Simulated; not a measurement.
Consider the substitution at a C–Sn bond: `[SiH3]O[CH2][SnH3]` + H–F → `FCO[SiH3]` + `[SnH4]`.

Computed with an electronic-structure code on PBE0-D4/def2-TZVP structures; ΔE is electronic, products minus reactants. CCSD(T)/CBS adds triple-zeta CCSD(T) − MP2 to the extrapolated MP2 energy (def2 sets, frozen cores). This one scheme is used for every species. Elements past krypton have def2 core potentials. For Sn outer-core shells are correlated without core-valence functions, which leaves a few kJ/mol of doubt a bond. Each species was taken in one conformer, which may not be the lowest.

| level | ΔE (kJ/mol) |
| --- | --- |
| SCS-MP2/def2-QZVPP | 18.5 |
| HF/CBS(def2) | -23.3 |

Q: What does CCSD(T)/CBS give? (Best estimate.)

A: the program gave: +21.6 kJ/mol. The listed levels differ from it by -3.1, -44.9 kJ/mol.

Largest T1 diagnostic among the species: 0.013.

The D4 term adds +10.9 kJ/mol with B3LYP and +6.2 kJ/mol with PBE0; it sums over pairs of atoms, weighted by their polarisabilities, and B3LYP, whose exchange is more repulsive, gets the larger term. Leaving LDA and LC-ωPBE aside and taking each functional with its dispersion term where it has one, the values, not all of them listed here, spread over 21.3 kJ/mol, from B97M-V to revPBE-D4. At CCSD(T), def2-SVP lies −39.1 kJ/mol from the extrapolated value and def2-TZVPP −10.9 kJ/mol.

CCSD(T)/CBS has its own doubt, a few kJ/mol and more with outer-core shells, so smaller differences from it don't rank the levels.

B3LYP here is the variant with VWN-RPA as its local correlation; programs differ in this.

Wall-clock times of runs on species here (2 to 12 atoms): revPBE-D4/def2-TZVPP single point (4 runs), 0.15 to 2.3 s each; CCSD(T)/def2-SVP single point (4 runs), 0.15 to 4.7 s each; MP2/def2-QZVPP single point (2 runs), 18 to 22 s each; PBE0-D4/def2-TZVP vibrational analysis (4 runs), 1.2 s to 2.1 min each. They ran on 2 to 4 threads of various AMD EPYC, Arm Neoverse and Intel Xeon processors (where recorded). Some hosts were shared, so the times are rough. The program was a development build.
